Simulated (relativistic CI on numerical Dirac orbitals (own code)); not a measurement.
## Calculated levels, Hs⁷²⁺

These numbers are calculated, not measured: Dirac-Coulomb-Breit CI, KLI orbitals optimised for each configuration, model QED (radiative potential, 1s self-energy scaled to tabulated hydrogen-like ionisation energies), unscaled Slater integrals (own radial code, finite nucleus).

CI space (outside the closed core [Ar] 3d10): 4s²4p⁶, 4s²4p⁵4d, 4s²4p⁵4f, 4s4p⁶4d, 4s4p⁶4f, 4s²4p⁵5s, 4p⁶4d4f, 4s²4p⁵5p, 4s²4p⁵5d, 4s4p⁶5s, 4s²4p⁵5f, 4s²4p⁵5g, 4s4p⁶5p, 4p⁶4f5s, 4s4p⁶5d, 4s²4p⁵6s, 4s²4p⁵6p, 4s4p⁶5f, 4s4p⁶5g, 4s²4p⁵6d, 4s²4p⁵6f, 4p⁶4d², 4p⁵4d³, 4p⁵4d²4f, 4p⁵4d²5s, 4p⁵4d²5p, 4p⁶4f², 4p⁵4d4f², 4p⁵4f³, 4p⁵4f²5s, 4p⁵4f²5p, 4p⁶4d5s, 4p⁵4d4f5s, 4p⁵4d5s², 4p⁵4d5s5p. Double excitations out of closed p, d and f shells are left out; levels of such configurations are missing from the list, as are those of other unlisted configurations, and high levels can miss mixing partners. These lack a partner that the ground configuration has and come out too high: 4s²4p⁵5d, 4s²4p⁵5f, 4s²4p⁵5g, 4s²4p⁵6s, 4s²4p⁵6p.

```tsv
No.	Configuration	Term	J	E (eV)	%	Landé g	jj configuration (%)
1	4s²4p⁶	¹S	0	0.00	100		closed (100)
2	4s²4p⁵4d	³P°	0	275.96	100		4p3/2^3 4d3/2 (100)
3	4s²4p⁵4d	³P°	1	286.68	62	1.119	4p3/2^3 4d3/2 (99)
4	4s²4p⁵4d	³F°	3	288.73	54	1.055	4p3/2^3 4d3/2 (100)
5	4s²4p⁵4d	³D°	2	291.45	53	1.058	4p3/2^3 4d3/2 (100)
6	4s²4p⁵4d	³F°	4	420.34	100	1.238	4p3/2^3 4d5/2 (100)
7	4s²4p⁵4d	¹D°	2	424.81	47	1.197	4p3/2^3 4d5/2 (100)
8	4s²4p⁵4d	³D°	3	433.78	70	1.224	4p3/2^3 4d5/2 (100)
9	4s²4p⁵4d	¹P°	1	464.18	59	1.018	4p3/2^3 4d5/2 (98)
10	4s²4p⁵4f	³D	1	751.70	100	0.489	4p3/2^3 4f5/2 (100)
11	4s²4p⁵4f	³G	4	760.69	54	1.024	4p3/2^3 4f5/2 (100)
12	4s²4p⁵4f	³D	2	762.02	54	0.934	4p3/2^3 4f5/2 (97)
13	4s²4p⁵4f	³F	3	766.70	51	0.988	4p3/2^3 4f5/2 (100)
14	4s²4p⁵4f	³G	5	800.53	100	1.188	4p3/2^3 4f7/2 (100)
15	4s²4p⁵4f	¹F	3	806.28	44	1.129	4p3/2^3 4f7/2 (100)
16	4s²4p⁵4f	³F	4	812.35	71	1.168	4p3/2^3 4f7/2 (100)
17	4s²4p⁵4f	¹D	2	812.90	63	0.990	4p3/2^3 4f7/2 (97)
18	4s²4p⁵4d	³F°	2	1033.23	74	0.753	4p1/2 4p3/2^4 4d3/2 (100)
19	4s²4p⁵4d	³D°	1	1065.46	47	0.826	4p1/2 4p3/2^4 4d3/2 (100)
20	4s²4p⁵4d	³P°	2	1172.74	47	1.274	4p1/2 4p3/2^4 4d5/2 (100)
21	4s²4p⁵4d	³F°	3	1177.01	44	1.098	4p1/2 4p3/2^4 4d5/2 (100)
22	4s4p⁶4d	³D	1	1263.72	100	0.487	4s 4d3/2 (100)
23	4s4p⁶4d	³D	2	1269.99	66	1.095	4s 4d3/2 (99)
24	4s4p⁶4d	³D	3	1399.18	99	1.318	4s 4d5/2 (99)
25	4s4p⁶4d	¹D	2	1413.46	66	1.044	4s 4d5/2 (99)
26	4s²4p⁵4f	³G	3	1507.46	73	0.813	4p1/2 4p3/2^4 4f5/2 (100)
27	4s²4p⁵4f	³F	2	1519.75	44	0.878	4p1/2 4p3/2^4 4f5/2 (99)
28	4s²4p⁵4f	³D	3	1553.90	53	1.193	4p1/2 4p3/2^4 4f7/2 (99)
29	4s²4p⁵4f	³G	4	1554.65	41	1.072	4p1/2 4p3/2^4 4f7/2 (100)
30	4s4p⁶4f	³F°	2	1736.69	100	0.656	4s 4f5/2 (100)
31	4s4p⁶4f	³F°	3	1740.23	68	1.044	4s 4f5/2 (99)
32	4s4p⁶4f	³F°	4	1780.10	100	1.238	4s 4f7/2 (100)
33	4s4p⁶4f	¹F°	3	1787.04	68	1.017	4s 4f7/2 (99)
34	4s²4p⁵5s	³P°	2	1796.67	100	1.488	4p3/2^3 5s (100)
35	4s²4p⁵5s	¹P°	1	1800.54	66	1.154	4p3/2^3 5s (100)
36	4s²4p⁵5p	³P	1	1899.25	50	1.497	4p3/2^3 5p1/2 (100)
37	4s²4p⁵5p	³D	2	1900.74	50	1.153	4p3/2^3 5p1/2 (100)
38	4s²4p⁵5p	¹P	1	2239.19	55	1.318	4p3/2^3 5p3/2 (100)
39	4s²4p⁵5p	³D	3	2239.29	100	1.323	4p3/2^3 5p3/2 (100)
40	4s²4p⁵5p	³P	2	2244.86	67	1.324	4p3/2^3 5p3/2 (100)
41	4s²4p⁵5p	¹S	0	2259.05	64		4p3/2^3 5p3/2 (100)
42	4s²4p⁵5d	³P°	0	2382.90	100		4p3/2^3 5d3/2 (100)
43	4s²4p⁵5d	³P°	1	2387.79	58	1.093	4p3/2^3 5d3/2 (100)
44	4s²4p⁵5d	³F°	3	2388.61	53	1.054	4p3/2^3 5d3/2 (100)
45	4s²4p⁵5d	³D°	2	2392.06	54	1.062	4p3/2^3 5d3/2 (100)
46	4s²4p⁵5d	³F°	4	2452.42	100	1.241	4p3/2^3 5d5/2 (100)
47	4s²4p⁵5d	¹P°	1	2454.18	62	1.064	4p3/2^3 5d5/2 (100)
48	4s²4p⁵5d	¹D°	2	2454.58	48	1.199	4p3/2^3 5d5/2 (100)
49	4s²4p⁵5d	³D°	3	2457.86	71	1.231	4p3/2^3 5d5/2 (100)
50	4p⁶4d²	³F	2	2536.08	69	0.775	4d3/2^2 (100)
51	4s²4p⁵5s	³P°	0	2549.04	100		4p1/2 4p3/2^4 5s (100)
52	4s²4p⁵5s	³P°	1	2550.94	66	1.317	4p1/2 4p3/2^4 5s (100)
53	4p⁶4d²	³P	0	2552.48	64		4d3/2^2 (99)
54	4s²4p⁵5f	³D	1	2596.93	99	0.499	4p3/2^3 5f5/2 (99)
55	4s²4p⁵5f	³G	4	2601.29	53	1.025	4p3/2^3 5f5/2 (100)
56	4s²4p⁵5f	³D	2	2602.86	51	0.928	4p3/2^3 5f5/2 (98)
57	4s²4p⁵5f	³F	3	2605.62	51	0.992	4p3/2^3 5f5/2 (100)
58	4s²4p⁵5f	³G	5	2621.71	100	1.192	4p3/2^3 5f7/2 (100)
59	4s²4p⁵5f	¹D	2	2623.41	63	1.008	4p3/2^3 5f7/2 (98)
60	4s²4p⁵5f	¹F	3	2625.02	45	1.132	4p3/2^3 5f7/2 (100)
61	4s²4p⁵5f	³F	4	2627.60	72	1.174	4p3/2^3 5f7/2 (100)
62	4s²4p⁵5p	³D	1	2651.95	73	0.650	4p1/2 4p3/2^4 5p1/2 (99)
63	4s²4p⁵5p	³P	0	2665.87	64		4p1/2 4p3/2^4 5p1/2 (100)
64	4p⁶4d²	³F	3	2671.71	100	1.071	4d3/2 4d5/2 (100)
65	4p⁶4d²	³P	2	2678.81	50	1.160	4d3/2 4d5/2 (100)
66	4p⁶4d²	¹G	4	2681.45	76	1.045	4d3/2 4d5/2 (99)
67	4p⁶4d²	³P	1	2681.72	100	1.489	4d3/2 4d5/2 (100)
68	4s²4p⁵5g	³F°	2	2726.39	100	0.663	4p3/2^3 5g7/2 (100)
69	4s²4p⁵5g	³H°	5	2730.85	54	1.015	4p3/2^3 5g7/2 (100)
70	4s²4p⁵5g	³F°	3	2732.65	64	0.956	4p3/2^3 5g7/2 (82)
```

Energies count from the lowest computed level; ° marks odd parity. Filled j subshells are mostly left out of the jj labels.

The mean weight of the leading LS term, summed over parents, in these 70 levels is 70 %, and that of the leading jj configuration (from the same eigenvectors) 99 %, so jj coupling describes them better and the LS labels are nominal.

At this charge energies of transitions that change n are usually good to better than 1 %, and those within a shell (Δn = 0) to a few per cent.

LS names give the leading component of a level, which can be under half, so a name can repeat, a term be missing and a line seem to break the LS rules.

Timing: the calculation behind this took 8.5 s of wall time on one thread of AMD EPYC 7R43 (Zen 3). The host was shared, so the time is rough.
